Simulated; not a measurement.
`CC(N)[SiH2]F` → `CCN` + `F[SiH]` at 400 K and 1 bar (silylene formation by 1,1-elimination).

Computed with an electronic-structure code on PBE0-D4/def2-TZVP structures; ΔE is electronic, products minus reactants. CCSD(T)/CBS is the MP2 limit (def2-TZVPP, def2-QZVPP) plus CCSD(T) − MP2 in def2-TZVPP, frozen cores. This one scheme is used for every species. Each species was taken in one conformer, which may not be the lowest.

```
       species  CCSD(T)/CBS energy (Eh)  H − E (kJ/mol)  S (J/(mol·K))
`CC(N)[SiH2]F`               -524.55332           304.3          382.9
         `CCN`               -135.01652           265.7          294.1
      `F[SiH]`               -389.46371            36.4          250.8
```

H − E and S are ideal-gas, rigid-rotor, harmonic terms from PBE0-D4/def2-TZVP, for one conformer and one mirror image of each species. 1 Eh = 2625.50 kJ/mol, R = 8.31446 J/(mol·K).

**Question.** By hand: ΔE, ΔH, ΔS and ΔG.

**Answer.** ΔE = (-135.01652) + (-389.46371) − (-524.55332) = 0.07309 Eh = 191.9 kJ/mol. Δ(H − E) = 265.7 + 36.4 − 304.3 = -2.2, so ΔH = 189.7 kJ/mol. ΔS = 294.1 + 250.8 − 382.9 = 162.0 J/(mol·K). ΔG = 189.7 − 400 × (162.0)/1000 = 124.9 kJ/mol.

**Question.** By hand: the equilibrium constant, and the temperature at which ΔG would vanish if ΔH and ΔS stayed fixed.

**Answer.** log₁₀ K = −ΔG/(RT ln 10) = -16.3. ΔG = 0 at ΔH/ΔS = 1171 K.

The number of gas molecules changes by +1, which sets the sign of ΔS. A doubt of 5 kJ/mol in ΔE shifts log₁₀ K by 0.7 here. Other conformers and mirror images would add mixing entropy, several J/(mol·K) or more a flexible species. These are equilibria of isolated gas molecules and say nothing of rates. Largest T1 diagnostic: 0.015 (customary marks: 0.02 for closed shells, 0.045 for open ones).

Wall-clock times of runs on species here (3 to 13 atoms): PBE0-D4/def2-TZVPP single point (3 runs), 0.4 to 2.3 s each; PBE0-D4/def2-TZVP relaxation (3 runs), 3 to 24 s each; MP2/def2-QZVPP single point (2 runs), 8.5 to 20 s each; PBE0-D4/def2-TZVP vibrational analysis (3 runs), 3.7 s to 2.2 min each. They ran on 2 to 4 threads of Intel Xeon Platinum 8488C (where recorded). Some hosts were shared, so the times are rough. The program was a development build.
